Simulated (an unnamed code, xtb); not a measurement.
**Two structures of C2H3Al2**

Structure a is `[CH]1=[CH][AlH][Al]1`, a doublet and structure b is a doublet given by its coordinates. Both are isolated molecules in the gas phase, relaxed with B3LYP-D3(BJ)/def2-SVP.

a (Å):

```xyz
7

C    -0.0065    0.1709    0.7546
C     0.5203   -1.0711    0.5403
Al    2.0659   -0.8350   -0.7242
Al    1.0101    1.5211   -0.2733
H    -0.8765    0.3018    1.4235
H     0.0831   -1.9553    1.0320
H     0.7628    3.0961   -0.3359
```

b (Å):

```xyz
7

C     0.7751   -0.6662    2.7294
C     0.3750   -1.5190    3.5728
Al    0.1825   -2.6155    1.6889
Al    1.2521    0.1433    1.0311
H     0.1581   -1.8120    4.5959
H     0.1397    1.0154    0.3293
H     2.7722    0.0628    0.6146
```

Close contacts (Å): C1–C2 1.26, C1–Al3 2.29, C1–Al4 1.94, C2–Al3 2.19, Al3–Al4 3.03, C2–H5 1.09, Al4–H6 1.58, Al4–H7 1.58.

**Question.** Estimate E(b) − E(a) at the level CCSD(T)/def2-SVP.

**Answer.** Calculated at CCSD(T)/def2-SVP: E(b) − E(a) = +0.062 eV, so structure a lies lower.

The same difference at several levels:

```tsv
level	geometry	E(b) − E(a) (eV)	departure from the last row (eV)	job, with rough time for the two
B3LYP-D3(BJ)/def2-SVP	B3LYP-D3(BJ)/def2-SVP	+0.132	+0.070	optimisation, 89 s
HF/def2-SVP	B3LYP-D3(BJ)/def2-SVP	+0.308	+0.246	part of the CCSD(T) run
MP2/def2-SVP	B3LYP-D3(BJ)/def2-SVP	+0.075	+0.014	part of the CCSD(T) run
CCSD(T)/def2-SVP	B3LYP-D3(BJ)/def2-SVP	+0.062		single point, 21 s
```

None of the levels shown reverses the order. The largest departure from CCSD(T)/def2-SVP is that of HF/def2-SVP, 0.246 eV. Levels run at GFN2-xTB geometries aren't shown.

With harmonic frequencies from B3LYP-D3(BJ)/def2-SVP (ideal gas, rigid rotor, one conformer each, 400 K, 1 atm): the zero-point term adds −0.131 eV; ΔH is −0.040 and ΔG −0.080 eV. The zero-point term alone reverses the order. The free energy reverses the electronic order.

Open shells are spin-unrestricted. The correlated steps freeze 12 core orbitals. Codes used: unnamed code; the last row on 1 thread of Intel(R) Xeon(R) Platinum 8259CL CPU @ 2.50GHz (Skylake/Cascade Lake) on a shared host.

Cost: 14 timed runs behind this (inputs of 7 atoms), on one thread of Intel Xeon Platinum 8259CL (Skylake/Cascade Lake). The machines were shared with other jobs. The unnamed code was a development build.
